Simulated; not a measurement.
`F[SiH2]O[SiH2]F` + `BO[SiH2]C` → `C[SiH2]O[SiH2]F` + `BO[SiH2]F`  (redistribution)

Computed with an electronic-structure code on PBE0-D4/def2-TZVP structures; ΔE is electronic, products minus reactants. CCSD(T)/CBS adds triple-zeta CCSD(T) − MP2 to the extrapolated MP2 energy (def2 sets, frozen cores). DFT in def2-TZVPP. B3LYP here is the variant with VWN-RPA as its local correlation; programs differ in this. Each species was taken in one conformer, which may not be the lowest.

| level | ΔE (kcal/mol) | difference from CCSD(T)/CBS |
| --- | --- | --- |
| LDA (SPW92) | 1.1 | 0.4 |
| B3LYP-D4 | 0.8 | 0.1 |
| r2SCANh-D4 | 0.7 | 0.0 |
| r2SCAN0-D4 | 0.7 | 0.0 |
| CAM-B3LYP-D4 | 0.8 | 0.1 |
| B2PLYP | 0.9 | 0.2 |
| r2SCAN | 0.8 | 0.1 |
| PBE0 | 0.9 | 0.2 |
| r2SCAN0 | 0.8 | 0.1 |
| LC-ωPBE | 0.9 | 0.2 |
| RPA@PBE/def2-TZVPP | 0.7 | 0.0 |
| HF/def2-TZVPP | 0.8 | 0.1 |
| MP2/def2-TZVPP | 0.7 | 0.0 |
| SCS-MP2/def2-QZVPP | 0.7 | 0.0 |
| HF/CBS(def2) | 0.8 | 0.1 |
| CCSD/CBS(def2) | 0.7 | 0.0 |
| CCSD(T)/CBS | 0.7 | 0 |

Largest T1 diagnostic among the species: 0.013.

Leaving LDA and LC-ωPBE aside and taking each functional with its dispersion term where it has one, the values, not all of them listed here, spread over 0.2 kcal/mol, from ωB97X-V to B2PLYP.

CCSD(T)/CBS has its own doubt, a few kJ/mol and more with outer-core shells, so smaller differences from it don't rank the levels.

Wall-clock times of runs on species here (8 to 12 atoms): LC-wPBE/def2-TZVPP single point (2 runs), 1.3 to 2.3 s each on 2 threads; CCSD(T)/def2-TZVPP single point (4 runs), 55 s to 6.1 min each on 2 to 4 threads. They ran on various AMD EPYC and Arm Neoverse processors (where recorded). Some hosts were shared, and the program was a development build.
